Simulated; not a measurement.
Es XIII, configuration [Hg] 5f5 6p2. All-electron calculation, Dirac Kohn-Sham, PBE, spin-unpolarised, spherical densities, point nucleus; open shells are shared between the two j in proportion to 2j + 1. Program: a radial shooting solver on a logarithmic mesh with Libxc functionals.

Normalised radial functions P(r) = r R(r) (large component), r in bohr:

| r | 6s1/2 | 5f7/2 |
|---|---|---|
| 0.001037 | 0.1036 | 0.0000 |
| 0.001384 | 0.1207 | 0.0000 |
| 0.001845 | 0.1381 | 0.0000 |
| 0.002442 | 0.1539 | 0.0000 |
| 0.003256 | 0.1663 | 0.0000 |
| 0.004343 | 0.1708 | 0.0000 |
| 0.005793 | 0.1616 | 0.0000 |
| 0.007665 | 0.1332 | 0.0001 |
| 0.01022 | 0.0776 | 0.0002 |
| 0.01363 | -0.0069 | 0.0007 |
| 0.01804 | -0.1086 | 0.0019 |
| 0.02406 | -0.2073 | 0.0051 |
| 0.03209 | -0.2513 | 0.0133 |
| 0.0428 | -0.1837 | 0.0328 |
| 0.05664 | 0.0082 | 0.0734 |
| 0.07554 | 0.2540 | 0.1543 |
| 0.1007 | 0.3468 | 0.2892 |
| 0.1333 | 0.1190 | 0.4620 |
| 0.1778 | -0.3176 | 0.6155 |
| 0.2371 | -0.4655 | 0.6118 |
| 0.3163 | 0.0070 | 0.3214 |
| 0.4185 | 0.6102 | -0.2237 |
| 0.5582 | 0.5095 | -0.8302 |
| 0.7444 | -0.3881 | -1.1586 |
| 0.985 | -1.1065 | -1.0635 |
| 1.314 | -1.0183 | -0.6780 |
| 1.752 | -0.4692 | -0.2836 |
| 2.337 | -0.1056 | -0.0691 |
| 3.092 | -0.0106 | -0.0086 |
| 4.124 | -0.0003 | -0.0004 |

6s1/2: eigenvalue -243.30 eV, 5 radial nodes at r = 0.0134, 0.0561, 0.145, 0.315, 0.667 bohr, <r> = 1.14 bohr, 90 % of the charge inside 1.58 bohr. 5f7/2: eigenvalue -199.46 eV, 1 radial node at r = 0.377 bohr, <r> = 0.908 bohr, 90 % of the charge inside 1.35 bohr.

Timing: the run behind this took 0.22 s of wall time on one thread (processor not recorded).
